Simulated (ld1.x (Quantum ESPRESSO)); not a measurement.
LDA (PZ) TM dataset for U (Z = 92), scalar-relativistic all-electron reference.

ld1.x (Quantum ESPRESSO) 7.5 input, shortened:

```
&input
   title='U', zed=92., rel=1, dft='PZ', iswitch=3,
   config='[Rn] 5f3 6d1 7s1.5 7p0.5'
 /
 &inputp
   pseudotype=2, tm=.true., lloc=1,
   nlcc=.true., new_core_ps=.true.
 /
4
6S  1  0   2.00   0.00  2.50  2.50  0.0
6D  3  2   1.00   0.00  4.20  4.20  0.0
5F  4  3   3.00   0.00  1.85  1.85  0.0
6P  2  1   6.00   0.00  1.80  1.80  0.0
 &test
   configts(1)='5f3 6s2 6p6 6d1 7s1.5 7p0.5'
 /
```

Occupied shells without a wave of their own: 7p, 7s. They enter only through the test configuration that unscreens the potential, and ld1.x also counts them in the model core charge.

All-electron outer shells of the reference configuration (LDA (PZ), scalar-relativistic, ld1.x):

```tsv
shell	level (eV)	outermost node (bohr)	outermost maximum (bohr)
5p	-207.88	0.41	0.71
5d	-99.72	0.43	0.80
6s	-48.81	0.78	1.35
6p	-24.08	0.89	1.61
7s	-4.86	1.75	3.42
5f	-4.19	0.44	1.07
6d	-3.04	1.07	2.41
7p	-1.58	2.21	4.91
```

Task: Is a potential produced?

Result: No. ld1.x (Quantum ESPRESSO) 7.5 stopped with "run_pseudo: Errors in PS-KS equation": the pseudo-atom solver did not find the valence states with the expected number of nodes, which is the usual sign of a ghost state. Before that it printed "Warning: n=3, l=1 expected 1 nodes, found 0".

Run time: the run behind this lasted 0.5 s of wall time on one thread (processor not recorded).
